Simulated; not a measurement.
Results of a calculation; reference values are marked as such.
Species: the polonium ion Po+. Configuration: [Hg] 6p3 (the NIST ground configuration).

Code: a radial shooting solver on a logarithmic mesh with Libxc functionals. Model: scalar-relativistic Kohn-Sham, Slater X-alpha with alpha = 0.915, spin-polarised, spherical densities, point nucleus; open shells are filled with parallel spins first (spin-orbit coupling, left out, can overturn this in heavy ions).

Energy parts (eV):
total: -607240.01
kinetic: 691599.03
electron-nucleus: -1516794.43
Hartree: 232319.46
exchange: -14364.08

Orbitals (lengths in bohr, moments of r in powers of bohr; r(max) is where P^2 peaks):
| orbital | occ. | eigenvalue (eV) | r(max) | <r> | <r^4> |
|---|---|---|---|---|---|
| 1s up | 1 | -93563.37 | 0.009464 | 0.01551 | 3.117e-07 |
| 1s down | 1 | -93563.30 | 0.009464 | 0.01551 | 3.117e-07 |
| 2s up | 1 | -16947.14 | 0.05514 | 0.06524 | 0.00004437 |
| 2s down | 1 | -16947.11 | 0.05514 | 0.06524 | 0.00004437 |
| 2p up | 3 | -14471.81 | 0.04612 | 0.05953 | 0.00003738 |
| 2p down | 3 | -14471.77 | 0.04612 | 0.05953 | 0.00003738 |
| 3s up | 1 | -4136.114 | 0.1554 | 0.1682 | 0.001579 |
| 3s down | 1 | -4136.071 | 0.1554 | 0.1682 | 0.001579 |
| 3p up | 3 | -3430.508 | 0.1560 | 0.1705 | 0.001779 |
| 3p down | 3 | -3430.461 | 0.1560 | 0.1705 | 0.001779 |
| 3d up | 5 | -2733.882 | 0.1270 | 0.1544 | 0.001360 |
| 3d down | 5 | -2733.841 | 0.1270 | 0.1544 | 0.001360 |
| 4s up | 1 | -976.9704 | 0.3482 | 0.3684 | 0.03367 |
| 4s down | 1 | -976.9013 | 0.3482 | 0.3684 | 0.03367 |
| 4p up | 3 | -745.0715 | 0.3680 | 0.3932 | 0.04528 |
| 4p down | 3 | -744.9948 | 0.3680 | 0.3932 | 0.04527 |
| 4d up | 5 | -483.5346 | 0.3725 | 0.4111 | 0.05927 |
| 4d down | 5 | -483.4502 | 0.3725 | 0.4111 | 0.05925 |
| 4f up | 7 | -195.6215 | 0.3313 | 0.4231 | 0.08545 |
| 4f down | 7 | -195.5301 | 0.3313 | 0.4230 | 0.08536 |
| 5s up | 1 | -187.8068 | 0.7468 | 0.8017 | 0.7384 |
| 5s down | 1 | -187.6164 | 0.7469 | 0.8014 | 0.7358 |
| 5p up | 3 | -121.0439 | 0.8312 | 0.9104 | 1.279 |
| 5p down | 3 | -120.8006 | 0.8312 | 0.9087 | 1.262 |
| 5d up | 5 | -46.6759 | 0.9829 | 1.153 | 3.821 |
| 5d down | 5 | -45.9829 | 0.9805 | 1.137 | 3.515 |
| 6s up | 1 | -28.5914 | 1.754 | 1.975 | 28.20 |
| 6s down | 1 | -25.3843 | 1.715 | 1.927 | 25.94 |
| 6p up | 3 | -15.9764 | 2.176 | 2.496 | 74.31 |
| 6p down | 0 | -12.0369 | 2.121 | 2.497 | 80.56 |

The highest occupied level is 6p up at -15.976 eV. Spin moment in Bohr magnetons: 3. For comparison, the ionisation energy in NIST's Atomic Spectra Database is 19 eV (semi-empirical). In exact Kohn-Sham theory the highest level is minus the ionisation energy, but local and semilocal functionals leave it too shallow, through self-interaction and a potential that decays too fast; potentials with the right tail come closer. Summed over all electrons, <r^2> = 58.52 bohr^2, which gives a Langevin (diamagnetic) susceptibility term of -46.3 x 10^-6 cm^3/mol.

The run behind this took 0.4 s (wall time) on one thread (processor not recorded).
